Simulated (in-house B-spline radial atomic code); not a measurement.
BLYP excitations of Lv⁴⁺

Method: BLYP. Computed with an all-electron radial atomic-structure program (B-spline basis): linear response of the closed shell [Rn] 5f14 6d10 7s2 with the functional's adiabatic kernel; scalar-relativistic (spin-free one-electron X2C), finite nucleus, no spin-orbit coupling, no double excitations, S, P, D and F terms only; shells from n = 5 respond. Only terms of natural parity with L up to 3 were computed.

The configuration is carried over from the isoelectronic series.

Spin-orbit coupling is strong here, so these LS terms don't match observed levels.

Command:
```bash
python run_td.py task.json out
```
Settings (radii: box in bohr, nucleus in fm):
```
Z                        116
electrons                112
configuration            [Rn] 5f14 6d10 7s2
hamiltonian              x2c
method                   b88,lyp
box_radius               19.1
rms_radius               6.12259
intervals                70
```

Run time, properties included: 1.8 s on 1 thread of Intel(R) Xeon(R) 6975P-C (Granite Rapids), on a shared host.

The lowest states, in the order of their Tamm-Dancoff energies; the method's threshold (minus the highest occupied level) is 56.58 eV. Labels give the largest channel, * marks a mixed state, and oscillator strengths are full-response dipole values. Semilocal kernels can invert the small singlet-triplet splittings of Rydberg terms. Energies in eV:

```
     state  full response  Tamm-Dancoff  oscillator strength
7s → 7p 3P              ?             ?                    -
7s → 7p 1P         20.858        21.090                 1.14
6d → 7p 3P         25.346        25.373                    -
6d → 7p 3F         25.410        25.435                    -
6d → 7p 1F         26.033        26.037                    -
6d → 7p 1P         27.357        27.588                  1.7
7s → 8s 3S          32.43         32.43                    -
7s → 8s 1S          32.99         33.01                    -
7s → 7d 3D          33.99         33.99                    -
7s → 7d 1D          34.36         34.36                    -
7s → 6f 3F          35.14         35.17                    -
7s → 6f 1F          36.11         36.12                    -
7s → 8p 3P          38.75         38.75                    -
6d → 8s 3D          38.88         38.88                    -
7s → 8p 1P          38.95         38.96               0.0143
6d → 8s 1D              ?             ?                    -
6d → 7d 3S          40.22         40.24                    -
6d → 7d 3D          40.56         40.56                    -
6d → 7d 1D          40.87         40.88                    -
6d → 6f 3P          41.50         41.53                    -
6d → 6f 3F          41.88         41.90                    -
6d → 6f 1F          42.69         42.71                    -
```

(1) Where does 6d → 8s 1D lie?

(2) Where does 7s → 7p 3P lie?

(3) How large is the singlet-triplet splitting of 7s → 7p (P terms) in Tamm-Dancoff?

(4) What polarisabilities and dispersion coefficient does the method give?

Results:

(1) At 39.09 eV in full response, 39.10 eV in Tamm-Dancoff.

(2) At 18.699 eV in full response, 18.740 eV in Tamm-Dancoff.

(3) 2.35 eV, from the unrounded values.

(4) Dipole 7.27 bohr³, quadrupole 16.05 bohr⁵, C6 56.05 hartree·bohr⁶ for two such species.
